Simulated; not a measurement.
Results of a calculation; reference values are marked as such.
All-electron atom: the berkelium ion Bk+ in [Rn] 5f9 7s1 (the NIST ground configuration). Level of theory: non-relativistic Kohn-Sham, AM05, spin-polarised, spherical densities, point nucleus; open shells are filled with parallel spins first (spin-orbit coupling, left out, can overturn this in heavy ions); relativity is left out, which matters for an element this heavy (a radial shooting solver on a logarithmic mesh with Libxc functionals).

Normalised radial functions P(r) = r R(r), r in bohr:

| r | 6p up | 6p down |
|---|---|---|
| 0.0008348 | 0.0006 | 0.0006 |
| 0.0009876 | 0.0008 | 0.0008 |
| 0.001159 | 0.0011 | 0.0011 |
| 0.00136 | 0.0016 | 0.0015 |
| 0.001596 | 0.0021 | 0.0021 |
| 0.001873 | 0.0029 | 0.0028 |
| 0.002198 | 0.0039 | 0.0038 |
| 0.002579 | 0.0053 | 0.0051 |
| 0.003051 | 0.0072 | 0.0070 |
| 0.00358 | 0.0097 | 0.0094 |
| 0.004202 | 0.0130 | 0.0126 |
| 0.004931 | 0.0172 | 0.0167 |
| 0.005786 | 0.0227 | 0.0221 |
| 0.00679 | 0.0298 | 0.0289 |
| 0.007968 | 0.0386 | 0.0376 |
| 0.009426 | 0.0502 | 0.0488 |
| 0.01106 | 0.0636 | 0.0618 |
| 0.01298 | 0.0793 | 0.0771 |
| 0.01523 | 0.0969 | 0.0942 |
| 0.01788 | 0.1158 | 0.1126 |
| 0.02098 | 0.1344 | 0.1307 |
| 0.02462 | 0.1504 | 0.1462 |
| 0.02912 | 0.1605 | 0.1561 |
| 0.03417 | 0.1595 | 0.1551 |
| 0.0401 | 0.1434 | 0.1394 |
| 0.04706 | 0.1081 | 0.1050 |
| 0.05523 | 0.0520 | 0.0506 |
| 0.06481 | -0.0218 | -0.0212 |
| 0.07606 | -0.1041 | -0.1012 |
| 0.08997 | -0.1809 | -0.1759 |
| 0.1056 | -0.2219 | -0.2157 |
| 0.1239 | -0.2092 | -0.2033 |
| 0.1454 | -0.1312 | -0.1275 |
| 0.1706 | 0.0033 | 0.0032 |
| 0.2002 | 0.1592 | 0.1548 |
| 0.235 | 0.2809 | 0.2731 |
| 0.278 | 0.3089 | 0.3002 |
| 0.3262 | 0.2079 | 0.2019 |
| 0.3828 | 0.0003 | 0.0001 |
| 0.4492 | -0.2432 | -0.2367 |
| 0.5271 | -0.4231 | -0.4114 |
| 0.6186 | -0.4524 | -0.4396 |
| 0.726 | -0.2987 | -0.2903 |
| 0.8588 | 0.0166 | 0.0156 |
| 1.008 | 0.3688 | 0.3577 |
| 1.183 | 0.6699 | 0.6524 |
| 1.388 | 0.8491 | 0.8330 |
| 1.629 | 0.8829 | 0.8756 |
| 1.911 | 0.7922 | 0.7963 |
| 2.243 | 0.6253 | 0.6378 |
| 2.653 | 0.4281 | 0.4429 |
| 3.113 | 0.2637 | 0.2758 |
| 3.654 | 0.1434 | 0.1511 |
| 4.288 | 0.0678 | 0.0720 |
| 5.032 | 0.0271 | 0.0293 |
| 5.905 | 0.0089 | 0.0099 |
| 6.929 | 0.0023 | 0.0027 |
| 8.197 | 0.0004 | 0.0005 |
| 9.619 | 0.0001 | 0.0001 |
| 11.29 | 0.0000 | 0.0000 |
| 13.25 | 0.0000 | 0.0000 |

6p up: eigenvalue -28.543 eV, 4 radial nodes at r = 0.0620, 0.170, 0.383, 0.852 bohr, <r> = 1.78 bohr, 90 % of the charge inside 2.58 bohr. 6p down: eigenvalue -26.961 eV, 4 radial nodes at r = 0.0620, 0.170, 0.383, 0.852 bohr, <r> = 1.81 bohr, 90 % of the charge inside 2.62 bohr.

Run time: the calculation behind this needed 0.31 s of wall time on one thread (processor not recorded).
